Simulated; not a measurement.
Pd+, configuration [Ar] 3d10 4s1 4p6 4d9 5d1 (not the ground configuration).

Calculated with a radial shooting solver on a logarithmic mesh with Libxc functionals: Dirac Kohn-Sham, XLYP, spin-unpolarised, spherical densities, point nucleus; open shells fill j = l - 1/2 first.

Energy parts (hartree):
total: -5044.05551
kinetic: 5268.61484
electron-nucleus: -12190.54824
Hartree: 2022.28216
exchange-correlation: -144.40427

Orbitals (lengths in bohr, moments of r in powers of bohr; <r^-3> diverges for s and p1/2):
| orbital | occ. | eigenvalue (hartree) | <r^-3> | <r^2> |
|---|---|---|---|---|
| 1s1/2 | 2 | -888.7540 | - | 0.001371 |
| 2s1/2 | 2 | -130.4663 | - | 0.02250 |
| 2p1/2 | 2 | -121.0900 | - | 0.01684 |
| 2p3/2 | 4 | -115.2269 | 3254 | 0.01818 |
| 3s1/2 | 2 | -24.22395 | - | 0.1645 |
| 3p1/2 | 2 | -20.52291 | - | 0.1603 |
| 3p3/2 | 4 | -19.50086 | 576.4 | 0.1695 |
| 3d3/2 | 4 | -12.94375 | 87.80 | 0.1509 |
| 3d5/2 | 6 | -12.73993 | 82.87 | 0.1537 |
| 4s1/2 | 1 | -3.92942 | - | 0.9958 |
| 4p1/2 | 2 | -2.77415 | - | 1.158 |
| 4p3/2 | 4 | -2.60467 | 95.58 | 1.228 |
| 4d3/2 | 4 | -0.85918 | 8.933 | 2.176 |
| 4d5/2 | 5 | -0.83900 | 8.338 | 2.231 |
| 5d3/2 | 1 | -0.14703 | 0.3965 | 37.18 |
| 5d5/2 | 0 | -0.14613 | 0.3786 | 37.64 |

The highest occupied level is 5d3/2 at -4.001 eV. The density falls to 0.001 e/bohr^3 at r = 4.14 bohr.

Run time: the calculation behind this took 0.15 s on one thread (processor not recorded).
